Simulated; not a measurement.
Results of a calculation; reference values are marked as such.
The nuclear charge of the neptunium ion Np+ is varied continuously with 92 electrons held in [Rn] 5f4 6d1 7s1. Code: a radial shooting solver on a logarithmic mesh with Libxc functionals. Model: scalar-relativistic Kohn-Sham, PBE, spin-polarised, spherical densities, finite nucleus; open shells are filled with parallel spins first (spin-orbit coupling, left out, can overturn this in heavy ions); Fermi nuclear charge, rms radius 5.7436 fm. By the Hellmann-Feynman theorem dE/dZ = E(electron-nucleus)/Z, the electronic potential at the nucleus (averaged over a nucleus of fixed radius). The scalar-relativistic energy here is not variational (the density holds large components alone), so the two differ by a part that grows with Z.

Z     E (hartree)  E(electron-nucleus)/Z (hartree)  HOMO  e(HOMO) (eV)  <r> HOMO (bohr)
92.5  -28353.2133                         -776.170    6d        -4.752            3.177
92.6  -28431.9113                         -777.589    6d        -5.458            3.104
92.7  -28510.7558                         -779.009    6d        -6.190            3.038
92.8  -28589.7468                         -780.430    6d        -6.945            2.977
92.9  -28668.8845                         -781.852    6d        -7.723            2.920
93    -28748.1691                         -783.275    6d        -8.523            2.867
93.1  -28827.6005                         -784.699    6d        -9.344            2.818
93.2  -28907.1791                         -786.125    6d       -10.184            2.772
93.3  -28986.9049                         -787.551    6d       -11.043            2.728
93.4  -29066.7781                         -788.980    6d       -11.921            2.687
93.5  -29146.7988                         -790.409    6d       -12.817            2.649
93.6  -29226.9672                         -791.840    6d       -13.731            2.612
93.7  -29307.2836                         -793.273    6d       -14.661            2.577
93.8  -29387.7479                         -794.707    6d       -15.608            2.544
93.9  -29468.3605                         -796.143    6d       -16.570            2.512
94    -29549.1216                         -797.580    6d       -17.549            2.482

The central difference of E at Z = 93 is -793.580 hartree, to compare with the third column; the second derivative is -14.7 hartree.

Cost: 16 timed runs behind this took 0.44 to 0.48 s of wall time each (median 0.46 s), on one thread (processor not recorded).
